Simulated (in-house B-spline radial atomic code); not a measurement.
**RPA and G0W0 on B3LYP (VWN-RPA): Fr II (Fr+)**

Configuration [Xe] 4f14 5d10 6s2 6p6, mean-field start B3LYP (VWN-RPA). Computed with a B-spline radial code for spherical atoms: all electrons, scalar-relativistic (spin-free one-electron X2C), finite nucleus, each spin shell either full or empty, empty states to l = 9 with an (l + 1/2)⁻⁴ tail; G0W0 by contour deformation at full frequency.

Without the two-electron picture change, the correlation of inner shells comes somewhat too large for so heavy an element.

Spin-orbit coupling, left out, splits p levels strongly here.

Command:
```bash
python run_gw.py task.json out
```
Settings (radii: box in bohr, nucleus in fm):
```
Z                        87
electrons                86
configuration            [Xe] 4f14 5d10 6s2 6p6
hamiltonian              x2c
method                   b3lyp
lmax                     9
rms_radius               5.6951
spin_polarised           False
box_radius               23.78
intervals                69
```

Cost of the run: 9.9 s on 1 thread of Arm Neoverse N1, with other jobs on the host.

Energies (hartree):

```tsv
term	value
mean-field total	-24265.46078
Hartree-Fock functional on these orbitals	-24258.42645
direct second order	-8.6317
second-order exchange	2.1245
SOSEX correction	2.0096
```

(1) What is the RPA correlation energy, and what remains with SOSEX?

Quasi-particle levels (eV):

| level | occupied | mean field | Σx - vxc | Σc | QP weight | G0W0 |
| --- | --- | --- | --- | --- | --- | --- |
| 6p | yes | -18.536 | -3.22 | ? | ? | ? |
| 7s | no | -5.631 | 2.44 | -0.87 | 0.973 | -4.061 |

G0W0 = mean field + (Σx - vxc) + Σc, with Σc (partial-wave tail included) taken at the quasi-particle energy. Only the outer levels were computed. Levels of low weight are left out.

(2) Where does G0W0 put 6p?

Answers

(1) RPA gives -7.632 hartree (-2.41 eV per electron); RPA + SOSEX gives -5.6224, and the second-order doubles -6.5072 hartree (no singles). RPA lacks exchange-type terms and so overcorrelates at short range.

(2) At -22.373 eV, with Σc = -0.61 eV and a quasi-particle weight of 0.918. The tabulated removal energy is 22.4 ± 1.9 eV (NIST, semi-empirical); the calculation leaves out spin-orbit coupling, Breit and QED terms, and what these don't explain is the method's own error.
